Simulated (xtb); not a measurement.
The xtb input:
```
$ xtb mol.xyz --gfn 2 --json

# file mol.xyz
11

Ge     1.90001561     0.78760798     0.01267175
Ge     0.15905914    -0.82974910    -0.11782222
Ge    -2.05434673     0.01685078     0.10147719
H      3.27897541     0.21486417    -0.12015679
H      1.80378477     1.84519785    -1.04687745
H      1.90523439     1.54160056     1.30964904
H      0.39427060    -1.90879813     0.91539890
H      0.28126416    -1.60150252    -1.41267263
H     -2.46127627     0.90549142    -1.03640104
H     -2.24165164     0.85542957     1.33132862
H     -3.11189834    -1.04299234     0.17727632
```

Q: What total energy does xtb 6.7.1 with GFN2-xTB give?

A: -9.8542 Eh

Q: Give the HOMO-LUMO gap at the level GFN2-xTB.

A: 5.83 eV

Q: Estimate the partial charges in atom order that GFN2-xTB returns for this input.

A: Ge1 0.08, Ge2 0.09, Ge3 0.08, H4 -0.03, H5 -0.03, H6 -0.03, H7 -0.04, H8 -0.04, H9 -0.03, H10 -0.03, H11 -0.03
